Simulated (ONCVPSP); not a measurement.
**Pseudopotential generation for Dy (Z = 66): ONCV, LDA (Perdew-Wang 92), scalar-relativistic.**

ONCVPSP 4.0.1 input, shortened (lines: element, Z, core and valence counts, functional; n l f; lmax; l rc ep ncon nbas qcut; lloc lpopt rc5 dvloc0; l nproj debl; icmod fcfact rcfact), LDA (Perdew-Wang 92), scalar-relativistic:

```
  Dy 66.00    9    4  -001012      upf
    1    0    2.00
    2    0    2.00
    2    1    6.00
    3    0    2.00
    3    1    6.00
    3    2   10.00
    4    0    2.00
    4    1    6.00
    4    2   10.00
    4    3   10.00
    5    0    2.00
    5    1    6.00
    6    0    2.00
    3
    0    1.80    0.00    4    7    6.20
    1    2.15    0.00    4    8    6.90
    2    2.25    0.03    3    7    5.10
    3    0.70    0.00    3    7   18.30
    4    5    0.60    3.00
    0    2    1.40
    1    1    0.80
    2    2    3.30
    3    2    3.00
    3    3.25    1.10
```

Question: Is a potential produced?

Answer: No. ONCVPSP 4.0.1 stopped with "sratom123: lschfb convergence ERROR n,l,iter= 4 3 4": the all-electron bound-state solver failed for one shell.

Cost: the ONCVPSP run behind this lasted 0.06 s of wall time on one thread (processor not recorded).
